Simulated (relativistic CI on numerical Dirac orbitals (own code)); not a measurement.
Line list: Electric-dipole lines, Bh82+

Method of calculation: Dirac-Coulomb-Breit CI, separate exchange-only KLI orbitals for each configuration, model QED (radiative potential, 1s self-energy scaled to tabulated hydrogen-like ionisation energies), unscaled Slater integrals (own radial code, finite nucleus).

Configuration list (outside the closed core [Ne]): 3s2 3p6 3d7, 3s2 3p5 3d8, 3s2 3p4 3d9, 3s 3p6 3d8, 3p6 3d9, 3s 3p5 3d9, 3s2 3p6 3d6 4s, 3s2 3p6 3d6 4p, 3s2 3p4 3d8 4s, 3s2 3p6 3d6 4d, 3s2 3p5 3d7 4s, 3s2 3p6 3d6 4f, 3s2 3p4 3d8 4p, 3s2 3p6 3d5 4s2, 3s2 3p5 3d7 4p, 3s2 3p4 3d8 4d, 3s2 3p6 3d5 4s 4p, 3s 3p5 3d8 4s, 3s2 3p5 3d7 4d, 3s2 3p6 3d5 4s 4d, 3s2 3p6 3d6 5s, 3s2 3p6 3d5 4p2, 3s2 3p5 3d6 4s2, 3s2 3p5 3d7 4f, 3s 3p6 3d7 4s, 3s2 3p6 3d6 5p, 3s 3p5 3d8 4d, 3s2 3p6 3d6 5d, 3s2 3p6 3d6 5f, 3p6 3d8 4s, 3s 3p6 3d7 4p, 3p6 3d8 4p, 3s2 3p5 3d7 5s, 3p6 3d7 4s2. Levels of other configurations are missing.

```tsv
λ vac (Å)	Lower	Upper	A (s⁻¹)	log gf	S velocity/length
2.5510	3s2 3p6 3d7 4F_9/2 [1]	3s2 3p6 3d6 4p 2F°_7/2 [211]	1.35e+14	0.02	1.00
2.5557	3s2 3p6 3d7 4F_9/2 [5]	3s2 3p6 3d6 4p 2G°_9/2 [325]	1.90e+14	0.27	0.99
2.5569	3s2 3p6 3d7 2H_11/2 [7]	3s2 3p5 3d7 4s 4G°_11/2 [339]	1.42e+14	0.22	0.99
2.5623	3s2 3p6 3d7 4F_9/2 [1]	3s2 3p5 3d7 4s 2G°_9/2 [202]	1.32e+14	0.11	0.98
2.5634	3s2 3p6 3d7 2D_5/2 [3]	3s2 3p5 3d7 4s 2D°_5/2 [224]	1.49e+14	-0.06	0.99
2.5637	3s2 3p6 3d7 2H_11/2 [7]	3s2 3p5 3d7 4s 2I°_13/2 [321]	1.85e+14	0.41	0.98
2.5644	3s2 3p6 3d7 4F_7/2 [4]	3s2 3p5 3d7 4s 4G°_9/2 [305]	1.02e+14	0.00	0.98
2.5663	3s2 3p6 3d7 2D_5/2 [3]	3s2 3p5 3d7 4s 2F°_7/2 [218]	1.11e+14	-0.06	0.98
2.5682	3s2 3p6 3d7 4F_9/2 [1]	3s2 3p5 3d7 4s 4G°_11/2 [199]	1.25e+14	0.17	0.98
2.5683	3s2 3p6 3d7 4F_9/2 [5]	3s2 3p5 3d7 4s 4G°_11/2 [306]	1.20e+14	0.15	0.98
2.5708	3s2 3p6 3d7 4F_9/2 [1]	3s2 3p5 3d7 4s 4G°_11/2 [198]	6.83e+13	-0.09	0.98
2.7726	3s2 3p6 3d7 4F_9/2 [1]	3s2 3p6 3d6 4p 2H°_11/2 [142]	6.78e+13	-0.03	0.99
2.7734	3s2 3p6 3d7 4F_9/2 [1]	3s2 3p6 3d6 4p 4F°_9/2 [141]	5.95e+13	-0.16	0.99
2.7776	3s2 3p6 3d7 2H_11/2 [7]	3s2 3p6 3d6 4p 2H°_11/2 [225]	7.52e+13	0.02	0.99
4.4681	3s2 3p6 3d7 2H_9/2 [15]	3s2 3p5 3d8 2F°_7/2 [72]	9.00e+13	0.33	0.99
4.4975	3s2 3p6 3d7 4F_9/2 [5]	3s2 3p5 3d8 2G°_9/2 [61]	4.06e+13	0.09	1.00
4.5067	3s2 3p6 3d7 4F_7/2 [4]	3s2 3p5 3d8 4D°_7/2 [60]	3.80e+13	-0.03	1.00
4.5116	3s2 3p5 3d8 2H°_11/2 [33]	3s2 3p4 3d9 2G_9/2 [100]	1.31e+14	0.60	0.90
4.5174	3s2 3p6 3d7 2H_11/2 [7]	3s2 3p5 3d8 2G°_9/2 [61]	9.19e+13	0.45	0.99
4.5196	3s2 3p6 3d7 4F_9/2 [5]	3s2 3p5 3d8 4D°_7/2 [60]	3.76e+13	-0.04	0.99
4.5214	3s2 3p6 3d7 2F_7/2 [10]	3s2 3p5 3d8 2F°_5/2 [63]	7.44e+13	0.14	0.99
4.5423	3s2 3p6 3d7 4P_5/2 [8]	3s2 3p5 3d8 4D°_7/2 [60]	4.64e+13	0.06	1.01
4.5504	3s2 3p6 3d7 2H_9/2 [15]	3s2 3p5 3d8 2H°_9/2 [69]	5.44e+13	0.23	1.00
4.7738	3s2 3p5 3d8 4G°_11/2 [19]	3s 3p6 3d8 4F_9/2 [70]	9.71e+13	0.52	0.89
12.030	3s2 3p6 3d7 4F_9/2 [1]	3s2 3p5 3d8 2F°_7/2 [24]	1.05e+13	0.26	0.97
12.164	3s2 3p6 3d7 4F_9/2 [5]	3s2 3p5 3d8 2G°_7/2 [38]	8.38e+12	0.17	0.97
12.220	3s2 3p6 3d7 2D_5/2 [3]	3s2 3p5 3d8 2P°_3/2 [27]	7.81e+12	-0.16	0.99
12.250	3s2 3p6 3d7 2H_11/2 [7]	3s2 3p5 3d8 2G°_9/2 [40]	8.47e+12	0.28	0.96
12.413	3s2 3p6 3d7 2D_5/2 [3]	3s2 3p5 3d8 2D°_5/2 [26]	5.37e+12	-0.13	1.00
12.562	3s2 3p6 3d7 4F_9/2 [1]	3s2 3p5 3d8 4F°_9/2 [22]	5.29e+12	0.10	0.99
```

Terms are leading LS components. Brackets give the number of a level in order of energy, since labels repeat. The list gives strong lines, with weight on those to low levels, among the lowest 400 of 9845 levels, so that lines to higher ones, which can be the strongest, are missing. Levels whose partners in the same complex of configurations lie outside the list can be far off, and so can their lines. Rates are taken at the computed energies, electric ones in the length gauge. A velocity-to-length ratio far from 1 marks an uncertain rate.

At this charge energies of transitions that change n are usually good to better than 1 %, and those within a shell (Δn = 0) to a few per cent.

LS names give the leading component of a level, which can be under half, so a name can repeat, a term be missing and a line seem to break the LS rules.

Timing: the calculation behind this took 13 s (wall time) on one thread (processor not recorded).
